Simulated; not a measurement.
Kinetic energies: the exact non-interacting value of the Kohn-Sham orbitals and orbital-free approximations, as 100 (|E| - |E exact|)/|E exact|, negative where the magnitude is too small. Species: Po80+ [He] 2s2; P [Ne] 3s2 3p3; La3+ [Xe]. All-electron calculation, non-relativistic Kohn-Sham, LDA (Slater exchange, Perdew-Wang correlation), spin-polarised, spherical densities, point nucleus. Program: a radial shooting solver on a logarithmic mesh with Libxc functionals. Every spin shell is full or empty, so the densities are truly spherical. Functionals are evaluated on that one density, not self-consistently.

functional,Po80+,P,La3+
exact (hartree),8680.54,339.244,8212.33
Thomas-Fermi,-11.33,-7.39,-5.14
TF + vW,+74.72,+54.38,+34.66
TF + vW/9,-1.77,-0.52,-0.72
TF + vW/5,+5.88,+4.97,+2.82
APBEK,-1.67,+0.29,+0.06
Perdew 92,-1.75,-0.51,-0.71
Thakkar,-1.55,-0.03,-0.66
Pearson,-5.63,-1.61,-0.93
PG1,+40.46,+25.34,+14.25
Ernzerhof,+0.13,+0.12,-0.46

Time and hardware: 3 timed runs behind this needed 0.04 to 0.16 s of wall time each, on one thread (processor not recorded).
